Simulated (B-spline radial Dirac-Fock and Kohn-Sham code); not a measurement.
**The Cl-like isoelectronic sequence (17 electrons), Z = 102 to 110**

Model: Dirac-Fock energy differences between relaxed states, corrected for Breit and QED terms. Program: a radial B-spline solver. Binding energies in eV, tabulated ground configurations ([Ne] 3s2 3p5 throughout). Electron correlation is not included.

```
  ion        1s       2s       3s  outermost level  NIST ionisation energy
No⁸⁵⁺  157563.2  37286.7  14715.7     13195.8 (3p)             12600 ± 220
Lr⁸⁶⁺  161483.5  38305.5  15109.0     13520.5 (3p)             12890 ± 240
Rf⁸⁷⁺  165491.1  39349.9  15510.9     13850.5 (3p)             13190 ± 250
Db⁸⁸⁺  169583.4  40419.6  15921.5     14185.9 (3p)             13500 ± 300
Sg⁸⁹⁺         ?        ?        ?                ?                       ?
Bh⁹⁰⁺  178033.0  42639.1  16769.8     14873.4 (3p)             14100 ± 300
Hs⁹¹⁺  182399.1  43791.4  17208.2     15225.7 (3p)             14400 ± 300
Mt⁹²⁺  186848.4  44970.4  17655.7     15583.9 (3p)             14700 ± 400
Ds⁹³⁺  191399.7  46180.4  18113.5     15948.1 (3p)             15000 ± 400
```

Q: Fill in the row of Sg⁸⁹⁺.

A: 1s 173763.2, 2s 41515.7, 3s 16341.1, outermost 14526.8 (3p), NIST 13800 ± 300 eV.

NIST's values are for the lowest levels; a dash marks a value that is missing or belongs to another shell. Their kind here: theoretical. Where a p, d or f shell is open in either ion the computed value averages over both j values and all terms, while the table refers to the lowest levels; that difference holds spin-orbit splitting (largest in heavy or highly charged ions), term energies where several electrons share open shells, and correlation, and it can reach 10 % or more.
